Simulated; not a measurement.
Computed with an electronic-structure code on PBE0-D4/def2-TZVP structures; ΔE is electronic, products minus reactants. CCSD(T)/CBS adds triple-zeta CCSD(T) − MP2 to the extrapolated MP2 energy (def2 sets, frozen cores). Functionals use def2-TZVPP. Scalar relativity is left out up to krypton. One conformer a species, not always the lowest.

Reaction (formal exchange of groups at a Zn–Si bond): `C[SiH](F)[ZnH]` + `CCCCF` → `CC[CH2][ZnH]` + `C[SiH](F)CF`

`C[SiH](F)[ZnH]`:

```xyz
9

C     0.539    1.136    0.594
Si    0.423   -0.497   -0.308
F     1.213   -1.599    0.579
Zn   -1.809   -1.296   -0.683
H     0.083    1.928   -0.009
H     0.023    1.105    1.556
H     1.584    1.405    0.771
H     1.203   -0.369   -1.577
H    -3.260   -1.811   -0.924
```

`CCCCF`:

```xyz
14

C     1.808    0.276    0.671
C     0.571   -0.467    0.198
C    -0.543    0.470   -0.241
C    -1.789   -0.244   -0.693
F    -2.342   -0.965    0.355
H     2.216    0.912   -0.121
H     1.578    0.920    1.524
H     2.596   -0.414    0.980
H     0.198   -1.114    0.997
H     0.832   -1.128   -0.636
H    -0.805    1.152    0.577
H    -0.199    1.099   -1.071
H    -1.571   -0.956   -1.497
H    -2.550    0.460   -1.042
```

`CC[CH2][ZnH]`:

```xyz
12

C     0.865   -0.480    1.046
C     0.824    0.293   -0.262
C    -0.572    0.801   -0.615
Zn   -1.953   -0.578   -0.766
H     0.245   -1.382    0.995
H     1.880   -0.795    1.302
H     0.487    0.129    1.872
H     1.524    1.136   -0.194
H     1.207   -0.344   -1.067
H    -0.905    1.518    0.147
H    -0.548    1.361   -1.557
H    -3.053   -1.659   -0.901
```

`C[SiH](F)CF`:

```xyz
11

C    -1.275    0.377   -0.849
Si    0.229    0.679    0.185
F    -0.180    1.425    1.548
C     1.046   -0.943    0.703
F     1.387   -1.654   -0.450
H    -2.023   -0.199   -0.298
H    -1.730    1.316   -1.169
H    -0.999   -0.190   -1.742
H     1.216    1.537   -0.517
H     1.957   -0.782    1.287
H     0.372   -1.566    1.301
```

```json
{"level": "PBE-D4", "ΔE (kcal/mol)": "6.7"}
{"level": "ωB97X-V", "ΔE (kcal/mol)": "6.5"}
{"level": "PBE0", "ΔE (kcal/mol)": "7.8"}
{"level": "MP2/def2-TZVPP", "ΔE (kcal/mol)": "3.3"}
```

Problem. What does CCSD(T)/CBS give? (An estimate is asked.)

Solution. Computed: +5.4 kcal/mol. The listed levels differ from it by 1.3, 1.1, 2.4, -2.1 kcal/mol.

Largest T1 diagnostic among the species: 0.014.

The D4 term adds −0.8 kcal/mol with B3LYP and −0.4 kcal/mol with PBE0; it sums over pairs of atoms, weighted by their polarisabilities, and B3LYP, whose exchange is more repulsive, gets the larger term. In def2-TZVPP, CCSD(T) changes the Hartree–Fock value by −4.2 kcal/mol (the triples alone add −0.6 kcal/mol) and MP2 changes it by −6.0 kcal/mol.

B3LYP here is the variant with VWN-RPA as its local correlation; programs differ in this.

CCSD(T)/CBS has its own doubt, a few kJ/mol, so smaller differences from it don't rank the levels.

Wall-clock times of runs on species here (9 to 14 atoms): PBE-D4/def2-TZVPP single point (4 runs), 1.9 to 3.1 s each; PBE0-D4/def2-TZVPP single point (4 runs), 2.3 to 3.7 s each; wB97X-V/def2-TZVPP single point (4 runs), 6 to 9.5 s each; PBE0-D4/def2-TZVP relaxation (4 runs), 14 to 24 s each; PBE0-D4/def2-TZVP vibrational analysis, 3.5 min; CCSD(T)/def2-TZVPP single point (2 runs), 2.4 to 5.5 min each. They ran on 4 threads of Arm Neoverse V1 or Arm Neoverse V2. The hosts were shared, so the times are rough. The program was a development build.
